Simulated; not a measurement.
HO₃S, charge -1, singlet, geometry from GFN2-xTB (a state made from the parent by changing its charge) (a gas-phase anion, which may not be bound at this level). Base run: B3LYP/cc-pVTZ.

Here is a job for the program.
Input:
```yaml
crystal:
  periodic: [false, false, false]
  atoms:
    - {symbol: O, position_ang: [-0.30337657, 1.37094129, 0.14916757]}
    - {symbol: S, position_ang: [-0.22682072, -0.02602722, -0.35122204]}
    - {symbol: O, position_ang: [-0.98528832, -0.96344190, 0.49967529]}
    - {symbol: O, position_ang: [1.51716200, -0.40113072, -0.00777511]}
    - {symbol: H, position_ang: [1.80115449, 0.36548603, 0.49101065]}
basis:
  gaussian:
    orbitals: cc-pVTZ
hamiltonian:
  xc: b3lyp
total_charge: -1
```

The base run was repeated with changes; each row names its change, and settings that it needs were set with it.

| change | ΔE vs base (mEh) |
|---|---|
| base | 0.000 |
| final_grid = 4, 8, 17 | ___ |
| nuclear_model = gaussian | ___ |
| final_grid = 6, 12, 29 | 0.000 |
| accuracy = high | -0.011 |
| lower_state_search = full | 0.000 |
| lower_state_search = light | 0.000 |
| fitting.mean_field = def2-universal-JKFIT | -0.024 |
| point_charge = charge:0.5 position_ang:-0.2742, -4.3889, -1.294 | -58.737 |
| fitting.mean_field = cc-pVTZ-JKFIT | 0.011 |
| forces = on | 0.000 |

**Question.** Complete the blanks.

**Answer.** 
- final_grid = 4, 8, 17, ΔE vs base (mEh): -0.083
- nuclear_model = gaussian, ΔE vs base (mEh): 0.365

A gas-phase anion may not be bound at this level; its values then depend on the basis.
